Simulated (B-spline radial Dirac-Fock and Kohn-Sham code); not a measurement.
Level of theory: Dirac-Fock energy differences between relaxed states, corrected for Breit and QED terms; an atomic code on a B-spline grid. Free atoms and ions in their tabulated ground configurations, energies from the vacuum level.

Question: Order these levels by binding energy, lowest first.
A. Ho⁶⁺ 3d3/2
B. Cu⁵⁺ 2p3/2
C. Np⁷⁺ 4p1/2
D. Cm⁶⁺ 4d3/2
E. Lr 4d5/2
F. Md³⁺ 4p3/2

Answer: D (1018.8 eV), B (1051.1 eV), E (1124.6 eV), C (1443.3 eV), F (1466.7 eV), A (1491.7 eV).

Values without a named source are computed, but for edge energies of neutral atoms, which are taken from tables.
